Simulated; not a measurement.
Input:

Input:
```yaml
crystal:
  periodic: [false, false, false]
  atoms:
    - {symbol: O, position_ang: [0.08564013, -0.03847728, -0.93096570]}
    - {symbol: Te, position_ang: [-0.05593603, 0.03886858, 0.86660940]}
basis:
  gaussian:
    orbitals: def2-TZVP
hamiltonian:
  xc: b3lyp
  dispersion: d3bj
magnetization: {spin_polarized: true, initial_magnetization: 2}
relax: {f_tol: 0.002, max_steps: 150}
```

**Question.** What final total energy does it print?

**Answer.** -343.32292 Eh (B3LYP-D3(BJ)/def2-TZVP). The basis has 81 functions.
